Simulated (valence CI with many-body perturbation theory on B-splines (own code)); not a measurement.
Og XV: key properties

Calculated by configuration interaction combined with many-body perturbation theory (CI+MBPT): four valence electrons over a frozen Dirac-Fock core [Rn] 5f14, radial functions for each j: 9 s, 9 p, 10 d, 8 f, 5 g, 3 h, 1 i, with the one-electron correlation potential Σ1 (screened to all orders), the two-electron term Σ2, the three-electron term Σ3, Breit, model QED; selected single and double excitations, second order for the rest (own B-spline code, finite nucleus).

No measured spectrum was set against this ion. As an estimate, terms of the open shell hold to 2 to 4 % of their energy, and close levels can change places. Core correlation moves these levels by up to 17000 cm⁻¹, and in measured spectra 5 to 20 % of such shifts remained as error; rates that hang on mixing are uncertain with them. The list stops below the first excitations out of the core. The start configuration was taken from a lighter ion of the sequence.

Levels are named by their leading jj configuration (3d3/2^4 stands for four electrons in 3d with j = 3/2), which in mixed levels can hold well under half, so a name can repeat and another be missing.

Rates and lifetimes use the calculated energies. Strong lines usually hold to 10 to 20 %, long lifetimes can be off by a factor of two.

Task: What is the ground level?

Result: (6d3/2^4) J=0, composition 59 % 6d4 3P + 27 % 6d4 5D + 13 % 6d4 1S.

Task: Name the longest-lived excited levels whose lifetime is computed, and their main decay.

Result: (6d3/2^3 6d5/2) J=3 at 10.369 eV lives 391 ms, mostly by M1 to (6d3/2^3 6d5/2) J=4; (6d3/2^2 6d5/2^2) J=6 at 18.832 eV lives 141 ms, mostly by E2 to (6d3/2^3 6d5/2) J=4. The lifetime of (6d3/2^3 6d5/2) J=4 is too uncertain to give, and may be longer.

Task: How well does LS coupling describe the low levels?

Result: Among the lowest 20 levels the leading LS term, summed over configurations, holds 48 % on average. For single configurations the figures are 48 % in LS and 95 % in jj coupling. Terms mix most in the J = 4 level at 9.684 eV, where the leading one holds 28 %.

Task: What is the ionisation energy?

Result: 254.24 eV.

Time and hardware: the run behind this needed 4.3 min (wall time) on one thread of Arm Neoverse V2. The host was shared, so the time is rough.
